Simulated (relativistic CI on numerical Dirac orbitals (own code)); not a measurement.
Radial parameters of Th³¹⁺

These numbers are calculated, not measured: Dirac-Coulomb-Breit CI, orbitals from a KLI potential per configuration, a model potential for QED, unscaled Slater integrals (own radial code, finite nucleus).

Slater integrals F^k, G^k are unscaled and averaged over j, outside the closed core [Ar] 3d10; ζ comes from projecting the Hamiltonian with its Breit term on Σ l·s of the shell.

- 4s²4p⁶4d¹⁰4f¹³: ζ(4f) = 22753 cm⁻¹; <r>(4f) = 0.3489, <r^2>(4f) = 0.1405 (bohr units).
- 4s²4p⁶4d¹⁰4f¹²5s: F^2(4f,4f) = 300180, F^4(4f,4f) = 194930, F^6(4f,4f) = 142300, ζ(4f) = 23183, G^3(4f,5s) = 43507 cm⁻¹; <r>(4f) = 0.3464, <r^2>(4f) = 0.1384, <r>(5s) = 0.6224, <r^2>(5s) = 0.4317 (bohr units).
- 4s²4p⁶4d⁹4f¹⁴: ζ(4d) = 126740 cm⁻¹; <r>(4d) = 0.3597, <r^2>(4d) = 0.1484 (bohr units).

Averages of the first 10 configurations, taken without configuration mixing, which lowers the lowest level and can move excited configurations by several eV; other configurations of the list can lie among them:

```csv
Configuration,Parity,States,Average energy above the lowest level (eV)
4s²4p⁶4d¹⁰4f¹³,odd,14,4.3
4s²4p⁶4d¹⁰4f¹²5s,even,182,157.8
4s²4p⁶4d⁹4f¹⁴,even,10,358.8
4s²4p⁶4d¹⁰4f¹¹5s²,odd,364,323.5
4s²4p⁶4d¹⁰4f¹²5p,odd,546,267.9
4s²4p⁶4d¹⁰4f¹¹5s5p,even,4368,430.1
4s²4p⁶4d¹⁰4f¹¹5p²,odd,5460,543.8
4s²4p⁶4d¹⁰4f¹²5d,even,910,400.4
4s²4p⁶4d¹⁰4f¹¹5s5d,odd,7280,565.7
4s²4p⁵4d¹⁰4f¹⁴,odd,6,705.5
```

Timing: the run behind this needed 1.9 s on one thread (processor not recorded).
